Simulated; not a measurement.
A nudged elastic band was laid between two geometries of BH5LiOSi (9 atoms, charge 1, multiplicity 1).

The calculation used RKS B3LYP-D4/def2-SVP.

* movable images: 7
* climbing image: yes
* spring: 5.0 eV/Å²
* optimiser: quadratic models (default)
* start path: IDPP
* force threshold: 0.05 eV/Å
* iteration limit: 60
* end points: relaxed

Initial state:

```xyz
9
Properties=species:S:1:pos:R:3
Li -2.504 1.341 -1.039
B -0.601 0.589 -0.158
O 0.374 1.353 0.684
Si 0.171 -1.299 -0.340
H 1.205 0.971 1.051
H 0.251 2.289 0.928
H 1.471 -1.357 0.419
H -0.786 -2.287 0.234
H 0.419 -1.600 -1.778
```

Final state:

```xyz
9
Properties=species:S:1:pos:R:3
Li -2.117 1.368 1.679
B -0.537 0.592 0.315
O 0.165 1.339 -0.778
Si 0.260 -1.294 0.296
H 0.859 0.946 -1.356
H -0.019 2.271 -0.993
H 0.920 -1.567 1.605
H -0.816 -2.294 0.042
H 1.284 -1.360 -0.808
```

Problem. What changes between the two ends?

Solution. No bond is made or broken. The dihedral O3–B2–Si4–H8 goes from 120 to -120°. The two ends are copies of one structure, up to a mirror image or an exchange of like atoms.

Problem. What energy profile does the band end with?

Solution. The run converged. The highest image is number 4 of 0 to 8, 0.055 eV above the ends, which have the same energy within 2 meV. A vibrational analysis at the climbing image gives one clearly imaginary mode, 124i cm⁻¹: a first-order saddle point. Limits of this set-up: the dipole of an ion depends on the origin.

```
image  path coordinate (Å)  energy (eV)  dihedral O3–B2–Si4–H8 (°)
    0                 0.00        0.000                        120
    1                 0.52        0.008                        136
    2                 1.04        0.026                        151
    3                 1.56        0.046                        166
    4                 2.08        0.055                        180
    5                 2.59        0.046                       -166
    6                 3.11        0.027                       -151
    7                 3.62        0.008                       -136
    8                 4.14        0.000                       -120
```

Problem. What is the geometry of the highest image?

Solution. 
```xyz
9
Properties=species:S:1:pos:R:3
Li -2.750 1.078 0.542
B -0.630 0.543 0.113
O 0.502 1.492 -0.164
Si 0.116 -1.367 0.028
H 1.434 1.246 -0.351
H 0.373 2.458 -0.176
H 1.210 -1.499 1.042
H -0.958 -2.359 0.297
H 0.702 -1.592 -1.331
```

Problem. What are the harmonic wavenumbers there?

Solution. 124i, 145, 238, 248, 404, 424, 452, 555, 568, 634, 815, 882, 916, 930, 941, 1598, 2189, 2196, 2256, 3549, 3744 cm⁻¹.

The run took 2.5 min on 1 thread of Arm Neoverse V2, on a shared host, peak memory 0.16 GiB.
